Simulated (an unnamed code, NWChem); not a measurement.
## Ligand exchange: InH2(NH2) + C2H9NSi → SiH3(InH2) + C2H8N2

Species: InH2(NH2), singlet; C2H9NSi `CCN[SiH3]`, singlet; SiH3(InH2), singlet; C2H8N2 (ethylhydrazine) `CCNN`, singlet. The partners trade NH2 for SiH3: In–NH2 and N–SiH3 bonds give way to In–SiH3 and N–NH2.

Shapes, held fixed at every level: PBE0-D4/def2-TZVP. Flexible molecules stand in one conformer, not always the lowest. Programs: the unnamed code. Electronic energies: no zero-point or thermal term.

```tsv
level	kind	ΔE (kJ/mol)	less CCSD(T)/def2-TZVPP
PBE-D4/def2-TZVPP	GGA	+172.1	-26.1
r2SCAN-D4/def2-TZVPP	meta-GGA	+191.3	-6.9
PBE0-D4/def2-TZVPP	global hybrid	+176.2	-22.0
wB97M-V/def2-TZVPP	range-separated hybrid	+193.8	-4.4
wB97X-V/def2-TZVPP	range-separated hybrid	+188.7	-9.5
B2PLYP/def2-TZVPP	double hybrid	+201.4	+3.2
CCSD/def2-TZVPP	coupled cluster or CI	+198.4	+0.2
CCSD(T)/def2-TZVPP	coupled cluster or CI	+198.2	0.0
```

The highest level, CCSD(T)/def2-TZVPP, gives ΔE = +198.2 kJ/mol; the levels span +172.1 to +201.4. The column of differences is taken from that level and isn't an error. No measured value is set beside it here. For atoms past krypton def2 sets carry core potentials with scalar relativity. Correlated rows may include outer-core shells of In, which these sets cover unevenly.
